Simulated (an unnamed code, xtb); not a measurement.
**Isomers of CH5AlFN in order of energy**

4 gas-phase structures of CH5AlFN, found in a search over its isomers (lower ones may exist). Each was relaxed with GFN2-xTB; where two conformers were screened, the lower at r2SCAN-D4/def2-SVP is listed:

A. `C[NH][AlH][F]`, a singlet
B. `C=[NH+][AlH2-][F]`, a singlet
C. `[CH3][Al]([NH2])[F]`, a singlet
D. `[F][Al@@H-]1[CH2][NH2+]1`, a singlet

Task: Make a reasoned guess at their ranking by r2SCAN-D4/def2-SVP single-point energy.

Result: Calculated order at r2SCAN-D4/def2-SVP: C (0.000), A (0.872), D (1.619), B (1.868) eV.

Energies above the lowest of each column, in eV; the last columns are at PBE0-D3(BJ)/def2-SVP geometries and were run for some of them only (a dash: not run or not comparable):

| structure | GFN2-xTB | HF/STO-3G | r2SCAN-D4/def2-SVP | PBE0-D3(BJ)/def2-SVP | CCSD(T)/def2-TZVP |
| --- | --- | --- | --- | --- | --- |
| C | 0.296 | 0.000 | 0.000 | 0.000 | 0.000 |
| A | 0.000 | 0.675 | 0.872 | 0.791 | 0.877 |
| D | 1.034 | 1.641 | 1.619 | 1.438 | 1.635 |
| B | 0.662 | 2.651 | 1.868 | – | – |

CCSD(T)/def2-TZVP puts C lowest of those it was run on; GFN2-xTB picks A. Flexible structures stand in one conformer each, not always the lowest. Frequencies (PBE0-D3(BJ)/def2-SVP) were run for A, C, D alone.

Over these structures GFN2-xTB departs from r2SCAN-D4/def2-SVP by 0.447 eV on average once a common shift is removed. The r2SCAN-D4/def2-SVP energy: about 2.8 s on a shared host (unnamed code).

Hardware for the timed runs behind this: 2 threads of AMD EPYC (Zen 3). The machines were shared, and the unnamed code was a development build.
